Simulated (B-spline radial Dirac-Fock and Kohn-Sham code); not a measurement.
These are calculated numbers from a B-spline atomic structure program; the model is multi-electron Dirac-Fock with separately optimised hole states, Breit and Lamb-shift corrections added in first order. Correlation and solid-state effects are left out.

Q: An atom or ion in its tabulated ground configuration has these computed binding energies (the last is its least bound level). Which is it?

| level | binding energy (eV) |
| --- | --- |
| K | 139385.5 |
| L1 | 32770.8 |
| L2 | 31957.4 |
| M1 | 13034.7 |
| M2,3 | 11828.6 |

A: Bk⁸¹⁺: Z = 97 with 16 electrons, [Ne] 3s2 3p4. The hydrogen-like estimate √(E/Ry) = 101.2 for the K level lies 4.2 above Z (screening lowers it, relativity raises it); the outermost level, at 11828.6 eV, fixes the charge.

Q: An atom or ion in its tabulated ground configuration has these computed binding energies (the last is its least bound level). Which is it?

| level | binding energy (eV) |
| --- | --- |
| L1 | 18695.9 |
| L2 | 17973.0 |
| L3 | 15252.1 |
| M2 | 4781.3 |
| N4 | 1163.9 |
| N7 | 821.9 |
| O1 | 741.3 |

A: Rn²⁴⁺: Z = 86 with 62 electrons, [Kr] 4d10 4f14 5s2.

Q: An atom or ion in its tabulated ground configuration has these computed binding energies (the last is its least bound level). Which is it?

```
level  binding energy (eV)
   L3              20427.4
   M1               7524.3
   M3               5952.5
   M4               5327.5
   M5               5100.5
   O1               1241.5
 O2,3               1095.4
```

A: Bk³²⁺: Z = 97 with 65 electrons, [Kr] 4d10 4f14 5s2 5p3.

Q: Identify the element and charge state from the binding energies below (tabulated ground configuration; the least bound level is included).

```csv
level,binding energy (eV)
K,25446.4
L1,4682.1
L2,4409.6
L3,4250.6
M2,1473.4
M3,1439.5
"M4,5",1284.3
```

A: Pd²⁵⁺: Z = 46 with 21 electrons, [Ar] 3d3. The hydrogen-like estimate √(E/Ry) = 43.2 for the K level lies 2.8 below Z (screening lowers it, relativity raises it); the outermost level, at 1284.3 eV, fixes the charge.
